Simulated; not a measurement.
Geometry optimisation, DFT r2SCAN-D3(BJ), scalar-relativistic, plane waves, PAW.

input.yaml

```yaml
crystal:
  lattice:
    - [5.863589, 0.0, 0.0]
    - [0.0, 5.863589, 0.0]
    - [0.0, 0.0, 5.863589]
  atoms:
    - { symbol: O, position: [0.1071155, 0.9851228, 0.5965371] }
    - { symbol: H, position: [0.0452391, 1.1074706, 0.5044082] }
    - { symbol: H, position: [0.0878644, 0.850659, 0.5025462] }
    - { symbol: O, position: [0.5005939, 0.184984, 0.9311273] }
    - { symbol: H, position: [0.6402258, 0.1100518, 0.8845064] }
    - { symbol: H, position: [0.4330353, 0.0799294, 1.0392233] }
    - { symbol: O, position: [0.5670254, 0.1268818, 0.4345316] }
    - { symbol: H, position: [0.5298371, 0.2788096, 0.3814245] }
    - { symbol: H, position: [0.5720062, 0.0363816, 0.2964363] }
    - { symbol: O, position: [0.8419029, 0.4659361, 0.7994352] }
    - { symbol: H, position: [0.855565, 0.5376191, 0.6512451] }
    - { symbol: H, position: [0.9917918, 0.4022153, 0.826974] }
    - { symbol: O, position: [0.3854107, 0.6899587, 0.9649224] }
    - { symbol: H, position: [0.3218968, 0.674205, 1.1165905] }
    - { symbol: H, position: [0.323028, 0.5614816, 0.8819318] }
    - { symbol: O, position: [0.8346621, 0.7816723, 0.1395133] }
    - { symbol: H, position: [0.8569214, 0.942859, 0.1110741] }
    - { symbol: H, position: [0.9490257, 0.7083481, 0.0455456] }
    - { symbol: Ag, position: [0.4791441, 0.6876199, 0.5232907] }
    - { symbol: F, position: [0.0805114, 0.3798323, 0.2165671] }
basis:
  ecutwfc: 500.0
kpoints:
  mp_grid: { grid: [1, 1, 1] }
hamiltonian:
  xc: r2scan
  dispersion: d3bj
scf:
  occupations: { method: fermi_dirac, width: 0.02 }
  lower_state_search: "off"
relax:
  f_tol: 0.3
  max_steps: 15
  adjacent_minimum: "off"
output:
  write_density: true
  write_potential: true
  elf: true
  volumetric_format: npy
```

Launched with:

```bash
$ dft run input.yaml --threads 1 --pin off --max-ram 3072MiB --backend cpu --events-out ev --progress --plain --runs-dir out
```

Q: Where does it end, and by what steps?

A: It did not converge within its limit. Limits of this set-up: coarse k mesh. After 14 steps the energy has fallen by 5.001 eV; F20 moved furthest, 1.79 Å. Joined: Ag19–F20.

| step | energy less start (eV) | largest force component (eV/Å) | accepted |
| --- | --- | --- | --- |
| 0 | 0.0000 | 1.251 | yes |
| 1 | -1.2231 | 1.355 | yes |
| 2 | -2.0503 | 2.399 | yes |
| 3 | -2.7443 | 1.157 | yes |
| 4 | -3.1715 | 0.679 | yes |
| 5 | -3.5450 | 0.613 | yes |
| 6 | -3.8679 | 0.539 | yes |
| 7 | -4.1871 | 0.869 | yes |
| 8 | -4.4303 | 0.823 | yes |
| 9 | -4.6290 | 0.617 | yes |
| 10 | -4.7467 | 0.736 | yes |
| 11 | -4.8325 | 0.855 | yes |
| 12 | -4.9120 | 0.570 | yes |
| 13 | -4.9601 | 0.693 | yes |
| 14 | -5.0010 | 0.705 | yes |

```xyz
20
Lattice="5.8636 0.0000 0.0000 0.0000 5.8636 0.0000 0.0000 0.0000 5.8636" Properties=species:S:1:pos:R:3
O 0.384 5.840 3.942
H 0.767 6.622 3.478
H -0.483 5.707 3.516
O 3.256 1.351 5.645
H 3.851 1.714 4.960
H 2.807 0.606 5.226
O 3.291 -0.053 2.548
H 2.732 0.750 2.434
H 3.796 -0.191 1.726
O 5.024 2.883 4.207
H 5.272 2.750 3.270
H 5.890 2.826 4.678
O 1.967 3.793 5.511
H 1.331 4.053 6.210
H 2.319 2.920 5.793
O 5.126 4.851 0.625
H 5.544 5.475 0.000
H 4.607 4.286 0.021
Ag 1.990 4.001 2.996
F 1.528 1.924 2.684
```

Time of the run: 3.3 min on 1 thread of Intel(R) Xeon(R) CPU @ 2.80GHz (Skylake/Cascade Lake), on a shared host, peak memory 0.8 GiB.
